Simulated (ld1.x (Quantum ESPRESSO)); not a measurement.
# Fm: RRKJ pseudisation with revPBE, scalar-relativistic reference atom.

Fm, norm-conserving RRKJ (Kleinman–Bylander form), made with ld1.x (Quantum ESPRESSO) 7.5 (revPBE, scalar-relativistic). Core [Xe] 4f14 5d10 5f11, reference 6s2 6p6 6d1 7s0 7p0 (charge +2). Waves: 6s (bound): rc 2.25 bohr; 6d (bound): rc 2.20 bohr; 6p (bound): rc 2.00 bohr. Local part: the p channel. Core correction: none.

Poles of the logarithmic derivatives, all-electron (AE) and pseudo (PS). s: poles at -5.7, 3.3 (AE) and -5.7, 1.2 (PS) Ry. p: poles at -2.6 (AE) and -2.6, 4.8 (PS) Ry. d: poles at 0.7 (AE) and 0.6 (PS) Ry. Test radius 2.46 bohr.

* Cutoffs needed: 30 Ry and 55 Ry (the cutoffs (Ry, on a coarse ladder) from which the occupation-weighted sum of valence levels, in a spherical-Bessel basis at the reference potential, stays within 10 and 1 mRy of its value at 400 Ry)
* Ghost test: no extra level below or beside the all-electron valence levels (s, d, p, f tested) (spherical-Bessel basis up to 400 Ry, 20 bohr box)
* Configuration tests: 1 of 7 tests not solved or not reliable; not counted: 6s2 6p6 6d1 7s0 7p1 (solver errors, printed error -2.1 eV)

The calculation behind this took 2.6 s (wall time) on one thread (processor not recorded).
